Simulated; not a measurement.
The einsteinium ion Es38+, 61 electrons, occupied as [Kr] 4d10 4f14 5s1 (the NIST ground configuration).

All-electron calculation, scalar-relativistic Kohn-Sham, r2SCAN, spin-polarised, spherical densities, finite nucleus; open shells are filled with parallel spins first (spin-orbit coupling, left out, can overturn this in heavy ions); meta-GGA in the generalised Kohn-Sham scheme; Fermi nuclear charge, rms radius 5.85 fm (estimated from 0.836 A^(1/3) + 0.57 fm). Program: a radial shooting solver on a logarithmic mesh with Libxc functionals.

Energy parts (eV):
total: -899920.00
kinetic: 1097358.22
electron-nucleus: -2230848.90
Hartree: 246879.66
exchange-correlation: -13308.98

Orbitals (lengths in bohr, moments of r in powers of bohr; r(max) is where P^2 peaks; r(90%) holds 90 % of the orbital's charge):
orbital  occ.  eigenvalue (eV)  r(90%)  <1/r>    r(max)
1s up       1        -140451.2  0.0228  140.8  0.007062
1s down     1        -140450.6  0.0228  140.8  0.007063
2s up       1        -28110.70  0.0802  33.29   0.04294
2s down     1        -28110.37  0.0802  33.29   0.04294
2p up       3        -22948.41  0.0798  26.57   0.03755
2p down     3        -22948.08  0.0798  26.57   0.03755
3s up       1        -8204.619   0.194  12.21    0.1220
3s down     1        -8204.249   0.194  12.21    0.1220
3p up       3        -6789.175   0.206  10.35    0.1266
3p down     3        -6788.800   0.206  10.35    0.1266
3d up       5        -5698.974   0.194  9.500    0.1040
3d down     5        -5698.565   0.194  9.500    0.1040
4s up       1        -3064.333   0.401  5.394    0.2697
4s down     1        -3063.419   0.401  5.394    0.2697
4p up       3        -2595.411   0.437  4.677    0.2909
4p down     3        -2594.424   0.437  4.678    0.2909
4d up       5        -2172.997   0.457  4.246    0.2921
4d down     5        -2171.804   0.457  4.250    0.2921
4f up       7        -1749.802   0.451  3.934    0.2483
4f down     7        -1748.624   0.450  3.938    0.2483
5s up       1        -1519.849   0.734  2.755    0.5257
5s down     0        -1513.070   0.734  2.760    0.5251

The highest occupied level is 5s up at -1519.8 eV. For comparison, the ionisation energy in NIST's Atomic Spectra Database is 1530 eV (theoretical). In exact Kohn-Sham theory the highest level is minus the ionisation energy, but local and semilocal functionals leave it too shallow, through self-interaction and a potential that decays too fast; potentials with the right tail come closer.

Time and hardware: the calculation behind this took 0.31 s of wall time on one thread (processor not recorded).
